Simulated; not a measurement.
The numbers below are computed, except where a source is named.
Ca II, 19 electrons, occupied as [Ar] 4s1 (the NIST ground configuration). Level of theory: scalar-relativistic Kohn-Sham, exchange-only B88, spin-unpolarised, spherical densities, finite nucleus; Fermi nuclear charge, rms radius 3.4776 fm (a radial shooting solver on a logarithmic mesh with Libxc functionals).

Normalised radial functions P(r) = r R(r), r in bohr:

r             1s      3d       4p
0.007588  1.1658  0.0000   0.0013
0.00996   1.4551  0.0000   0.0022
0.01318   1.8000  0.0001   0.0037
0.0173    2.1701  0.0002   0.0061
0.02289   2.5613  0.0003   0.0100
0.03004   2.9083  0.0007   0.0159
0.03975   3.1660  0.0016   0.0253
0.05217   3.2436  0.0033   0.0384
0.06903   3.0746  0.0070   0.0569
0.09061   2.6427  0.0139   0.0794
0.1199    1.9788  0.0274   0.1043
0.1574    1.2625  0.0508   0.1239
0.2082    0.6343  0.0913   0.1283
0.2733    0.2444  0.1526   0.1042
0.3616    0.0625  0.2424   0.0407
0.4746    0.0103  0.3533  -0.0544
0.628     0.0008  0.4788  -0.1596
0.8243    0.0000  0.5898  -0.2240
1.082     0.0000  0.6581  -0.2046
1.432     0.0000  0.6610  -0.0777
1.879     0.0000  0.6008   0.1214
2.486     0.0000  0.4917   0.3395
3.263     0.0000  0.3622   0.4884
4.318     0.0000  0.2255   0.5091
5.668     0.0000  0.1134   0.3931
7.499     0.0000  0.0407   0.2145
9.843     0.0000  0.0099   0.0800
13.02     0.0000  0.0013   0.0173

1s: eigenvalue -3957.1 eV, 0 radial nodes, <r> = 0.0768 bohr, 90 % of the charge inside 0.137 bohr. 3d (empty): eigenvalue -7.436 eV, 0 radial nodes, <r> = 2.04 bohr, 90 % of the charge inside 3.61 bohr. 4p (empty): eigenvalue -5.463 eV, 2 radial nodes at r = 0.410, 1.61 bohr, <r> = 4.55 bohr, 90 % of the charge inside 6.76 bohr.

The calculation behind this needed 0.13 s on one thread (processor not recorded).
